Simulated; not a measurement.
All-electron atom: Pa4+ in [Xe] 4f14 5d10 5f1 6p6 6f2 (not the ground configuration). Calculated with a radial shooting solver on a logarithmic mesh with Libxc functionals: Dirac Kohn-Sham, PBE, spin-unpolarised, spherical densities, finite nucleus; open shells are shared between the two j in proportion to 2j + 1; Fermi nuclear charge, rms radius 5.6995 fm.

Normalised radial functions P(r) = r R(r) (large component), r in bohr:

```
   r/bohr * 6p3/2 (the largest magnitude, 0.908, reaches the edge; | marks zero)
0.0005507                             *
0.0006462                             *
0.0007523                             *
0.0008829                             *
 0.001036                             *
 0.001216                             *
 0.001415                             *
 0.001661                             *
 0.001949                             *
 0.002287                             *
 0.002663                             *
 0.003125                             *
 0.003667                             *
 0.004304                             |*
  0.00501                             |*
 0.005879                             |*
 0.006899                             |*
 0.008096                             |*
 0.009426                             | *
  0.01106                             | *
  0.01298                             |  *
  0.01523                             |  *
  0.01773                             |   *
  0.02081                             |   *
  0.02442                             |    *
  0.02866                             |    *
  0.03336                             |    *
  0.03915                             |    *
  0.04594                             |   *
  0.05392                             | *
  0.06277                             *
  0.07366                           * |
  0.08644                        *    |
   0.1014                      *      |
   0.1181                      *      |
   0.1386                       *     |
   0.1626                           * |
   0.1908                             | *
   0.2222                             |      *
   0.2607                             |         *
    0.306                             |         *
    0.359                             |    *
    0.418                            *|
   0.4905                    *        |
   0.5756               *             |
   0.6755              *              |
   0.7864                   *         |
   0.9228                             *
    1.083                             |          *
    1.271                             |                    *
    1.479                             |                          *
    1.736                             |                          *
    2.037                             |                      *
    2.391                             |               *
    2.783                             |         *
    3.266                             |    *
    3.833                             | *
    4.498                             |*
    5.237                             *
    6.145                             *
    7.211                             *
    8.463                             *
    9.852                             *
    11.56                             *
```

6p3/2: eigenvalue -64.593 eV, 4 radial nodes at r = 0.0631, 0.177, 0.408, 0.924 bohr, <r> = 1.74 bohr, 90 % of the charge inside 2.46 bohr.

The calculation behind this took 0.3 s of wall time on one thread (processor not recorded).
